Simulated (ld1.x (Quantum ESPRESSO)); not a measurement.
## Co: TM semilocal pseudisation with Wu–Cohen, scalar-relativistic reference atom.

The input file (ld1.x (Quantum ESPRESSO) 7.5):

```
&input
   title='Co', zed=27., rel=1, dft='WC', iswitch=3,
   config='[Ar] 3d7 4s1.75 4p0.25',
   nld=3, rlderiv=2.55, eminld=-7.0, emaxld=5.0, deld=0.02
 /
 &inputp
   pseudotype=1, tm=.true., lloc=0,
   nlcc=.true., rcore=0.60,
   file_pseudopw='Co.pp', file_wfcaegen='ae.wfc', file_wfcncgen='nc.wfc'
 /
3
3P  2  1   6.00   0.00  1.00  1.00  0.0
3D  3  2   7.00   0.00  1.00  1.00  0.0
4S  1  0   1.75   0.00  2.35  2.35  0.0
 &test
   configts(1)='3p6 3d7 4s1.75 4p0.25'
 /
```

Command:

```bash
ld1.x < Co.in > Co.out
```

The program printed (shortened: banner, matrices, multipoles, cross overlaps and the repeated all-electron block are left out):

```
Program LD1 v.7.5
     --------------------------- All-electron run ----------------------------

     Co
     scalar relativistic calculation

     atomic number is 27.00
     dft =WC   lsd =0 sic =0 latt =0  beta=0.20 tr2=1.0E-14
     Exchange-correlation= WC
                           (   1   4  11   4   0   0   0)
     mesh =1193 r(mesh) =  99.89935 a.u. xmin = -7.00 dx = 0.01250
     1 Ry =  13.60569312 eV, c = 137.03599908

     n l     nl                  e(Ry)          e(Ha)          e(eV)
     1 0     1S 1( 2.00)      -557.9555      -278.9777     -7591.3709
     2 0     2S 1( 2.00)       -66.0787       -33.0394      -899.0468
     2 1     2P 1( 6.00)       -56.6272       -28.3136      -770.4520
     3 0     3S 1( 2.00)        -7.5473        -3.7737      -102.6863
     3 1     3P 1( 6.00)        -4.8550        -2.4275       -66.0552
     3 2     3D 1( 7.00)        -0.6411        -0.3206        -8.7229
     4 0     4S 1( 1.75)        -0.4282        -0.2141        -5.8255
     4 1     4P 1( 0.25)        -0.1085        -0.0542        -1.4758

     final scf error:  6.8E-15 reached in  30 iterations

     Etot =   -2785.369276 Ry,   -1392.684638 Ha,  -37896.879606 eV

     Ekin =    2821.303783 Ry,    1410.651891 Ha,   38385.793478 eV
     Encl =   -6672.903652 Ry,   -3336.451826 Ha,  -90789.479322 eV
     Eh   =    1183.965870 Ry,     591.982935 Ha,   16108.676289 eV
     Exc  =    -117.735277 Ry,     -58.867639 Ha,   -1601.870051 eV

     normalization and overlap integrals

     s(1S/1S) =  1.000000  <r> =   0.0562  <r2> =    0.0042  r(max) =   0.0366
     s(2S/2S) =  1.000000  <r> =   0.2556  <r2> =    0.0771  r(max) =   0.2131
     s(2P/2P) =  1.000000  <r> =   0.2250  <r2> =    0.0622  r(max) =   0.1723
     s(3S/3S) =  1.000000  <r> =   0.7741  <r2> =    0.6923  r(max) =   0.6648
     s(3P/3P) =  1.000000  <r> =   0.8163  <r2> =    0.7871  r(max) =   0.6816
     s(3D/3D) =  1.000000  <r> =   1.0683  <r2> =    1.5444  r(max) =   0.6648
     s(4S/4S) =  1.000000  <r> =   2.8467  <r2> =    9.4453  r(max) =   2.2914
     s(4P/4P) =  1.000000  <r> =   4.3104  <r2> =   22.7013  r(max) =   3.1714

     ------------------------ End of All-electron run ------------------------

     --------------------- Generating NC pseudopotential ---------------------

      Generating local pot.: lloc=0, matching radius rcloc =   2.3500

      Computing core charge for nlcc:

       r > 0.60 : true rho core
       r < 0.60 : rho core = a sin(br)/r    a=   7.33  b=   3.59

      Integrated core pseudo-charge :   2.90

      Wfc   3P  rcut= 1.004  Using Troullier-Martins method

      Wfc   3D  rcut= 1.004  Using Troullier-Martins method

     ------------------- End of pseudopotential generation -------------------

     Computing logarithmic derivative in   2.54832
     Computing logarithmic derivative in   2.54832
     Computing the partial wave expansion
       no projector for channel:   0
     R is outside the sphere for l=    1 j= 0.00
     R is outside the sphere for l=    2 j= 0.00

     ---------------------- Testing the pseudopotential ----------------------

     Co
     scalar relativistic calculation

     atomic number is 27.00   valence charge is 15.00
     dft =WC   lsd =0 sic =0 latt =0  beta=0.20 tr2=1.0E-14
     mesh =1193 r(mesh) =  99.89935 xmin = -7.00 dx = 0.01250

     n l     nl             e AE (Ry)        e PS (Ry)    De AE-PS (Ry)
     2 1     3P   1( 6.00)       -4.85497       -4.85504        0.00006
     3 2     3D   1( 7.00)       -0.64112       -0.64112       -0.00000
     1 0     4S   1( 1.75)       -0.42817       -0.42817        0.00000
     3 1     4P   1( 0.25)       -0.10847       -0.10938        0.00091

     eps = 8.1E-15  iter = 14

     Etot =   -2785.369276 Ry,   -1392.684638 Ha,  -37896.879606 eV
     Etotps =  -218.638247 Ry,    -109.319124 Ha,   -2974.724896 eV

     Ekin =     153.086759 Ry,      76.543379 Ha,    2082.851459 eV
     Encl =    -322.210206 Ry,    -161.105103 Ha,   -4383.893184 eV
     Ehrt =     186.049881 Ry,      93.024940 Ha,    2531.337581 eV
     Ecxc =     -31.189943 Ry,     -15.594971 Ha,    -424.360790 eV
     (Ecc =      -3.796754 Ry,      -1.898377 Ha,     -51.657475 eV)
     Epseu=    -204.374738 Ry,    -102.187369 Ha,   -2780.659962 eV

     ---------------------- End of pseudopotential test ----------------------
```

ld1.x takes every shell without a wave as core, so the model core holds the 4p electrons as well and exchange and correlation see them twice. This cancels in the reference configuration, but the file is broken for other ones, and its errors say nothing about a proper core correction.

Generation and configuration tests took about 1.5 s on one core of a shared server CPU.

Transferability test of the new file with ld1.x, input:

```
&input
   title='Co', zed=27., rel=1, dft='WC', iswitch=2,
   config='[Ar] 3d7 4s1.75 4p0.25'
 /
 &test
   file_pseudo='Co.pp', nconf=8,
   configts(1)='3p6 3d7 4s1.75 4p0.25',
   configts(2)='3p6 3d7 4s2 4p0',
   configts(3)='3p6 3d7 4s1 4p0',
   configts(4)='3p6 3d7 4s0 4p0',
   configts(5)='3p6 3d7 4s1.5 4p0',
   configts(6)='3p6 3d7 4s1 4p1',
   configts(7)='3p6 3d8 4s1 4p0',
   configts(8)='3p6 3d6 4s2 4p0'
 /
```

```bash
ld1.x < Co.test.in > Co.test.out
```

Pseudopotential blocks of its output, shortened (energy terms left out):

```
     ---------------------- Testing the pseudopotential ----------------------

     n l     nl             e AE (Ry)        e PS (Ry)    De AE-PS (Ry)
     2 1     3P   1( 6.00)       -4.85497       -4.85504        0.00006
     3 2     3D   1( 7.00)       -0.64112       -0.64112       -0.00000
     1 0     4S   1( 1.75)       -0.42817       -0.42817        0.00000
     3 1     4P   1( 0.25)       -0.10847       -0.10938        0.00091

     eps = 7.1E-15  iter = 20

     Etot =   -2785.369276 Ry,   -1392.684638 Ha,  -37896.879606 eV
     Etotps =  -218.638246 Ry,    -109.319123 Ha,   -2974.724876 eV

     ---------------------- End of pseudopotential test ----------------------

          ---------------------- Testing the pseudopotential ----------------------

     n l     nl             e AE (Ry)        e PS (Ry)    De AE-PS (Ry)
     2 1     3P   1( 6.00)       -4.81821       -4.81987        0.00166
     3 2     3D   1( 7.00)       -0.60540       -0.60661        0.00122
     1 0     4S   1( 2.00)       -0.40459       -0.40475        0.00015
     3 1     4P   1( 0.00)       -0.09060       -0.09271        0.00211

     eps = 8.1E-15  iter = 20

     Etot =   -2785.448441 Ry,   -1392.724220 Ha,  -37897.956695 eV
     Etotps =  -218.717119 Ry,    -109.358559 Ha,   -2975.798001 eV
     dEtot_ae =      -0.079165 Ry
     dEtot_ps =      -0.078873 Ry,   Delta E=      -0.000291 Ry

     ---------------------- End of pseudopotential test ----------------------

          ---------------------- Testing the pseudopotential ----------------------

     n l     nl             e AE (Ry)        e PS (Ry)    De AE-PS (Ry)
     2 1     3P   1( 6.00)       -5.46931       -5.46874       -0.00057
     3 2     3D   1( 7.00)       -1.25058       -1.25113        0.00055
     1 0     4S   1( 1.00)       -0.93822       -0.94474        0.00652  !
     3 1     4P   1( 0.00)       -0.54353       -0.55146        0.00793  !

     eps = 3.6E-15  iter = 20

     Etot =   -2784.782339 Ry,   -1392.391169 Ha,  -37888.893918 eV
     Etotps =  -218.047914 Ry,    -109.023957 Ha,   -2966.692998 eV
     dEtot_ae =       0.586937 Ry
     dEtot_ps =       0.590332 Ry,   Delta E=      -0.003395 Ry

     ---------------------- End of pseudopotential test ----------------------

          ---------------------- Testing the pseudopotential ----------------------

     n l     nl             e AE (Ry)        e PS (Ry)    De AE-PS (Ry)
     2 1     3P   1( 6.00)       -6.22017       -6.21512       -0.00505  !
     3 2     3D   1( 7.00)       -1.98893       -1.98757       -0.00136
     1 0     4S   1( 0.00)       -1.52349       -1.53592        0.01243  !
     3 1     4P   1( 0.00)       -1.06309       -1.07739        0.01430  !

     eps = 4.7E-15  iter = 12

     Etot =   -2783.556447 Ry,   -1391.778224 Ha,  -37872.214813 eV
     Etotps =  -216.812125 Ry,    -108.406063 Ha,   -2949.879243 eV
     dEtot_ae =       1.812829 Ry
     dEtot_ps =       1.826120 Ry,   Delta E=      -0.013291 Ry

     ---------------------- End of pseudopotential test ----------------------

          ---------------------- Testing the pseudopotential ----------------------

     n l     nl             e AE (Ry)        e PS (Ry)    De AE-PS (Ry)
     2 1     3P   1( 6.00)       -5.12959       -5.13038        0.00080
     3 2     3D   1( 7.00)       -0.91449       -0.91549        0.00101
     1 0     4S   1( 1.50)       -0.66355       -0.66643        0.00288
     3 1     4P   1( 0.00)       -0.30616       -0.31078        0.00461

     eps = 8.8E-16  iter = 19

     Etot =   -2785.182224 Ry,   -1392.591112 Ha,  -37894.334632 eV
     Etotps =  -218.450150 Ry,    -109.225075 Ha,   -2972.165710 eV
     dEtot_ae =       0.187052 Ry
     dEtot_ps =       0.188095 Ry,   Delta E=      -0.001043 Ry

     ---------------------- End of pseudopotential test ----------------------

          ---------------------- Testing the pseudopotential ----------------------

     n l     nl             e AE (Ry)        e PS (Ry)    De AE-PS (Ry)
     2 1     3P   1( 6.00)       -4.95406       -4.94963       -0.00443
     3 2     3D   1( 7.00)       -0.73683       -0.73354       -0.00329
     1 0     4S   1( 1.00)       -0.48858       -0.48848       -0.00010
     3 1     4P   1( 1.00)       -0.15399       -0.15415        0.00016

     eps = 8.0E-15  iter = 23

     Etot =   -2785.123520 Ry,   -1392.561760 Ha,  -37893.535928 eV
     Etotps =  -218.393001 Ry,    -109.196500 Ha,   -2971.388148 eV
     dEtot_ae =       0.245756 Ry
     dEtot_ps =       0.245245 Ry,   Delta E=       0.000511 Ry

     ---------------------- End of pseudopotential test ----------------------

          ---------------------- Testing the pseudopotential ----------------------

     n l     nl             e AE (Ry)        e PS (Ry)    De AE-PS (Ry)
     2 1     3P   1( 6.00)       -4.47479       -4.47170       -0.00310
     3 2     3D   1( 8.00)       -0.31306       -0.31289       -0.00016
     1 0     4S   1( 1.00)       -0.32148       -0.32693        0.00545  !
     3 1     4P   1( 0.00)       -0.05385       -0.05781        0.00396

     eps = 2.1E-15  iter = 21

     Etot =   -2785.537586 Ry,   -1392.768793 Ha,  -37899.169575 eV
     Etotps =  -218.803353 Ry,    -109.401676 Ha,   -2976.971270 eV
     dEtot_ae =      -0.168310 Ry
     dEtot_ps =      -0.165107 Ry,   Delta E=      -0.003203 Ry

     ---------------------- End of pseudopotential test ----------------------

          ---------------------- Testing the pseudopotential ----------------------

     n l     nl             e AE (Ry)        e PS (Ry)    De AE-PS (Ry)
     2 1     3P   1( 6.00)       -5.95211       -5.96200        0.00989  !
     3 2     3D   1( 6.00)       -1.67912       -1.68503        0.00590  !
     1 0     4S   1( 2.00)       -1.07287       -1.07055       -0.00231
     3 1     4P   1( 0.00)       -0.63509       -0.64053        0.00544  !

     eps = 2.3E-15  iter = 19

     Etot =   -2784.329125 Ry,   -1392.164563 Ha,  -37882.727630 eV
     Etotps =  -217.594015 Ry,    -108.797008 Ha,   -2960.517398 eV
     dEtot_ae =       1.040151 Ry
     dEtot_ps =       1.044230 Ry,   Delta E=      -0.004079 Ry

     ---------------------- End of pseudopotential test ----------------------
```
